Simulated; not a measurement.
`[CH3][W](=[O])([F])=[S]` + NH₃ → `[CH3][W]([NH2])(=[O])=[S]` + H–F  (ligand exchange at a W–F bond)

Computed with an electronic-structure code on PBE0-D4/def2-TZVP structures; ΔE is electronic, products minus reactants. CCSD(T)/CBS adds triple-zeta CCSD(T) − MP2 to the extrapolated MP2 energy (def2 sets, frozen cores). This one scheme is used for every species. Functionals use def2-TZVPP. B3LYP here is the variant with VWN-RPA as its local correlation; programs differ in this. HSE06 is defined as in plane-wave codes. Elements past krypton have def2 core potentials. For W outer-core shells are correlated without core-valence functions, which leaves a few kJ/mol of doubt a bond. Each species was taken in one conformer, which may not be the lowest.

```
         level  ΔE (kJ/mol)  difference from CCSD(T)/CBS
   LDA (SPW92)         38.7                          5.5
    r2SCANh-D4         47.7                         14.5
      HSE06-D4         39.6                          6.4
      BHLYP-D4         41.7                          8.5
           PBE         50.3                         17.1
        revPBE         53.9                         20.7
         B3LYP         52.2                         19.0
     CAM-B3LYP         51.4                         18.2
   HF/def2-SVP         48.8                         15.6
MP2/def2-TZVPP         29.4                         -3.8
   CCSD(T)/CBS         33.2                            0
```

Largest T1 diagnostic among the species: 0.023, so the coupled-cluster value is less sure than usual.

From PBE to PBE0 (25 % exact exchange), in def2-TZVPP and without D4, ΔE moves by −6.5 kJ/mol. Leaving LDA and LC-ωPBE aside and taking each functional with its dispersion term where it has one, the values, not all of them listed here, spread over 21.5 kJ/mol, from PBE-QIDH to B97M-V. LDA lies −11.6 kJ/mol from PBE without D4. The D4 term adds −7.3 kJ/mol with B3LYP and −4.1 kJ/mol with PBE0; it sums over pairs of atoms, weighted by their polarisabilities, and B3LYP, whose exchange is more repulsive, gets the larger term.

CCSD(T)/CBS has its own doubt, a few kJ/mol and more with outer-core shells, so smaller differences from it don't rank the levels.

Wall times of runs on species here (2 to 10 atoms): PBE0-D4/def2-TZVPP single point (4 runs), 0.15 to 7.6 s each on 2 to 4 threads; CCSD(T)/def2-TZVPP single point (4 runs), 0.25 s to 4.9 min each on 2 to 4 threads, plus one NVIDIA H100 GPU for one of the runs; LC-wPBE/def2-TZVPP single point (3 runs), 0.75 to 7 s each on 2 to 4 threads; B97M-V/def2-TZVPP single point (4 runs), 0.45 to 21 s each on 2 to 4 threads; CCSD(T)/def2-SVP single point (4 runs), 0.15 to 15 s each on 2 to 4 threads; PBE0-D4/def2-TZVP relaxation (4 runs), 0.76 to 55 s each on 2 to 4 threads. They ran on AMD EPYC 7R13 or Arm Neoverse V2 (where recorded). Some hosts and some GPUs were shared, so the times are rough. The program was a development build.
